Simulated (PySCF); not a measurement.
The aim was a calculation of CH5FGe (SMILES [CH3][GeH2][F]), singlet, geometry from GFN2-xTB with TPSS/cc-pVDZ (PySCF).

PySCF was given this input:
```python
from pyscf import gto, scf, dft

mol = gto.M(
    atom='''
Ge    0.21713276    0.25177654    0.17465432
C    -1.72139845   -0.05853642    0.14489955
F     0.89059425   -0.97968685   -0.87227012
H     0.71344805    1.51329465   -0.47740754
H     0.92969362   -0.02436337    1.47039552
H    -1.93836206   -1.06178474    0.50515240
H    -2.24846321    0.65711359    0.76837142
H    -2.09152211    0.02729085   -0.87441623
''',
    basis='cc-pvdz',
    verbose=3,
)

mf = dft.RKS(mol)
mf.xc = 'tpss,lyp'
mf.kernel()
```

What the program printed (banner, timings and long lists left out):

```
converged SCF energy = -2217.96421899612
```

**Question.** Diagnose this run.

**Answer.** The correlation part of another functional was typed. The run ends without an error, but with the wrong result: -2217.96422 Eh against -2217.95198 Eh for the correct input (-7.68 kcal/mol). Signs: functional in use tpss,lyp in place of tpss. Mend: 'tpss'.
```diff
 mf = dft.RKS(mol)
-mf.xc = 'tpss,lyp'
+mf.xc = 'tpss'
 mf.kernel()
```
